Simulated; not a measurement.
Reactions of `[OH][Sn]([F])([F])[F]`.

Program: an electronic-structure code. Geometries: PBE0-D4/def2-TZVP. ΔE: electronic, gas phase. CCSD(T)/CBS adds triple-zeta CCSD(T) − MP2 to the extrapolated MP2 energy (def2 sets, frozen cores). This one scheme is used for every species. Functionals use def2-TZVPP. Elements past krypton have def2 core potentials. For Br, Sn outer-core shells are correlated without core-valence functions, which leaves a few kJ/mol of doubt a bond. Scalar relativity is left out up to krypton. One conformer a species, not always the lowest.

| reaction | HF/CBS(def2) (eV) | PBE-D4 (eV) | CCSD/CBS(def2) (eV) | ωB97M-V (eV) |
| --- | --- | --- | --- | --- |
| `[OH][Sn]([F])([F])[F]` + H₂ → `[OH][SnH]([F])[F]` + H–F | 0.07 | 0.11 | 0.06 | 0.09 |
| `[OH][Sn]([F])([F])[F]` + CH₃OH → `C[O][Sn]([F])([F])[F]` + H₂O | 0.07 | 0.02 | -0.01 | 0.03 |
| `[OH][Sn]([F])([F])[F]` + CH₃OH → `C[O][Sn]([OH])([F])[F]` + H–F | 0.38 | 0.24 | 0.19 | 0.26 |
| `[OH][Sn]([F])([F])[F]` → F₂ + `[OH][Sn][F]` | 6.65 | 5.50 | 6.22 | 5.94 |
| `[OH][Sn]([F])([F])[F]` + HBr → `[F][Sn]([F])([F])[Br]` + H₂O | -0.82 | -0.79 | -0.81 | -0.77 |
| `[OH][Sn]([F])([F])[F]` + `CNC` → `C[N](C)[Sn]([F])([F])[F]` + H₂O | 0.27 | 0.09 | 0.04 | 0.11 |
| `[OH][Sn]([F])([F])[F]` + `CB([SiH3])[SiH3]` → `[F][Sn]([F])([F])[SiH3]` + `CB(O)[SiH3]` | -2.03 | -2.08 | -2.02 | -2.11 |

**Question.** Give the CCSD(T)/CBS values in the same order. (Estimate.)

**Answer.** The program gave: 0.10, -0.02, 0.17, 6.15, -0.80, 0.02, -2.00 eV.

Largest T1 diagnostic: 0.018, for `[OH][Sn][F]`.

Wall-clock times of runs on species here (2 to 13 atoms): PBE-D4/def2-TZVPP single point (17 runs), 0.1 to 13 s each on 2 to 4 threads, plus one NVIDIA H100 GPU for 2 of the runs; PBE0-D4/def2-TZVP vibrational analysis (17 runs), 0.15 s to 3.1 min each on 2 to 4 threads, plus one NVIDIA H100 GPU for 3 of the runs. They ran on various AMD EPYC, Arm Neoverse and Intel Xeon processors (where recorded). Some hosts and some GPUs were shared, and the program was a development build.
